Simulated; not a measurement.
Program: an electronic-structure code.

input.yaml

```yaml
crystal:
  periodic: [false, false, false]
  atoms:
    - { symbol: Si, position_ang: [-0.603312, -0.214123, -0.022025] }
    - { symbol: "N", position_ang: [1.028052, 0.235666, 0.030291] }
    - { symbol: H, position_ang: [-0.802529, -1.259295, -1.041772] }
    - { symbol: F, position_ang: [-1.092055, -0.729662, 1.429659] }
    - { symbol: F, position_ang: [-1.602292, 1.021936, -0.333272] }
    - { symbol: H, position_ang: [1.407725, 0.930622, 0.664126] }
    - { symbol: H, position_ang: [1.664411, 0.014856, -0.727006] }
magnetization:
  spin_polarized: true
basis:
  gaussian: { orbitals: def2-SVP }
hamiltonian:
  xc: r2scan
  dispersion: d4
neb:
  order_check: false
  images: 5
  f_tol: 0.03
  max_iterations: 8
  final_atoms:
    - { symbol: Si, position_ang: [-1.38673681, -0.32774209, 0.18429722] }
    - { symbol: "N", position_ang: [0.66857181, -0.26500803, -0.34439578] }
    - { symbol: H, position_ang: [1.03012177, -0.9957969, -0.96036704] }
    - { symbol: F, position_ang: [-0.87404006, -0.02311379, 1.73921171] }
    - { symbol: F, position_ang: [-1.45520174, 1.24501392, -0.35984583] }
    - { symbol: H, position_ang: [1.19978209, -0.27863814, 0.53102647] }
    - { symbol: H, position_ang: [0.81750294, 0.64528504, -0.78992576] }
  initial_path:
    images:
      - { positions_ang: [[-0.603312, -0.214123, -0.022025], [1.028052, 0.235666, 0.030291], [-0.802529, -1.259295, -1.041772], [-1.092055, -0.729662, 1.429659], [-1.602292, 1.021936, -0.333272], [1.407725, 0.930622, 0.664126], [1.664411, 0.014856, -0.727006]] }
      - { positions_ang: [[-0.80230335, -0.26843095, -0.03100175], [0.9789043, 0.17005636, -0.04004286], [-0.39967383, -1.20594168, -0.92496435], [-1.12670977, -0.56969132, 1.47311942], [-1.62924881, 1.0597901, -0.33366978], [1.44700381, 0.59027448, 0.63872277], [1.53202766, 0.22394302, -0.78216245]] }
      - { positions_ang: [[-1.0012947, -0.3227389, -0.03997849], [0.92975661, 0.10444671, -0.11037673], [0.00318134, -1.15258837, -0.80815671], [-1.16136455, -0.40972065, 1.51657985], [-1.65620563, 1.09764421, -0.33406757], [1.48628261, 0.24992695, 0.61331954], [1.39964431, 0.43303005, -0.83731889]] }
      - { positions_ang: [[-1.20028605, -0.37704685, -0.04895524], [0.88060891, 0.03883707, -0.18071059], [0.40603651, -1.09923505, -0.69134906], [-1.19601932, -0.24974997, 1.56004027], [-1.68316244, 1.13549831, -0.33446535], [1.52556142, -0.09042057, 0.58791631], [1.26726097, 0.64211707, -0.89247534]] }
      - { positions_ang: [[-1.2624363, -0.36061193, 0.02879558], [0.80992988, -0.06244463, -0.23527232], [0.61406493, -1.06475567, -0.78102172], [-1.0886929, -0.17420458, 1.61976408], [-1.60717554, 1.17200351, -0.34292551], [1.41696831, -0.15315976, 0.56895303], [1.11734162, 0.64317306, -0.85829215]] }
      - { positions_ang: [[-1.32458656, -0.34417701, 0.1065464], [0.73925084, -0.16372633, -0.28983405], [0.82209335, -1.03027628, -0.87069438], [-0.98136648, -0.09865918, 1.6794879], [-1.53118864, 1.20850872, -0.35138567], [1.3083752, -0.21589895, 0.54998975], [0.96742228, 0.64422905, -0.82410895]] }
      - { positions_ang: [[-1.38673681, -0.32774209, 0.18429722], [0.66857181, -0.26500803, -0.34439578], [1.03012177, -0.9957969, -0.96036704], [-0.87404006, -0.02311379, 1.73921171], [-1.45520174, 1.24501392, -0.35984583], [1.19978209, -0.27863814, 0.53102647], [0.81750294, 0.64528504, -0.78992576]] }
  spring: -5.0
```

Command:

```bash
$ dft run input.yaml --threads 2 --pin off --max-ram 3072MiB --backend cpu --events-out ev --progress --plain --runs-dir out
```

Q: What happens when this is run?

A: The input was rejected before any iteration.

```
Error: invalid value for `neb.spring`: must be finite and > 0; got -5 eV/Å²
```

Cost: the r2SCAN-D4/def2-SVP path search behind this (7 atoms in its input) lasted 0.03 s of wall time on 2 threads of Intel Xeon Platinum 8488C (Sapphire Rapids). The host was shared, and the program was a development build.
